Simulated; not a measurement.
Bk XIII, configuration [Hg] 5f1 6p4 (not the ground configuration).

All-electron calculation, scalar-relativistic Kohn-Sham, PBE, spin-polarised, spherical densities, finite nucleus; open shells are filled with parallel spins first (spin-orbit coupling, left out, can overturn this in heavy ions); Fermi nuclear charge, rms radius 5.82 fm (estimated from 0.836 A^(1/3) + 0.57 fm). Program: a radial shooting solver on a logarithmic mesh with Libxc functionals.

Energy parts (eV):
total: -871014.06
kinetic: 1047770.51
electron-nucleus: -2207503.28
Hartree: 302619.22
exchange-correlation: -13900.51

Orbitals (lengths in bohr, moments of r in powers of bohr):
orbital  occ.  eigenvalue (eV)      <r^2>
1s up       1        -132280.1  0.0002247
1s down     1        -132279.9  0.0002247
2s up       1        -25431.17   0.003333
2s down     1        -25431.08   0.003333
2p up       3        -20764.65   0.003069
2p down     3        -20764.51   0.003069
3s up       1        -6698.349    0.02136
3s down     1        -6698.048    0.02136
3p up       3        -5418.530    0.02340
3p down     3        -5418.209    0.02340
3d up       5        -4394.807    0.01958
3d down     5        -4394.535    0.01958
4s up       1        -1922.657    0.09729
4s down     1        -1922.375    0.09729
4p up       3        -1504.893     0.1151
4p down     3        -1504.624     0.1151
4d up       5        -1115.156     0.1247
4d down     5        -1114.859     0.1246
4f up       7        -714.2598     0.1195
4f down     7        -713.8882     0.1194
5s up       1        -603.4773     0.3968
5s down     1        -602.4600     0.3963
5p up       3        -468.5544     0.5001
5p down     3        -467.3762     0.4989
5d up       5        -333.3273     0.6471
5d down     5        -331.8735     0.6436
5f up       1        -202.9127     0.9739
5f down     0        -200.8700     0.9634
6s up       1        -241.1365      1.501
6s down     1        -238.1417      1.498
6p up       3        -197.4855      1.938
6p down     1        -194.3902      1.948

The highest occupied level is 6p down at -194.39 eV. The configuration is held as typed, so some empty levels lie below it. The density falls to 0.001 e/bohr^3 at r = 2.57 bohr. The spin density at the nucleus is -51.58 e/bohr^3 (1s -8.23, 2s 2.02, 3s -2.99, 4s 7.20, 5s -17.27, 6s -32.30). The electron density at the nucleus is 1.055e+07 e/bohr^3 (large components only). Spin moment in Bohr magnetons: 3. Summed over all electrons, <r^2> = 26.19 bohr^2, which gives a Langevin (diamagnetic) susceptibility term of -20.7 x 10^-6 cm^3/mol.

Run time: the run behind this took 0.33 s of wall time on one thread (processor not recorded).
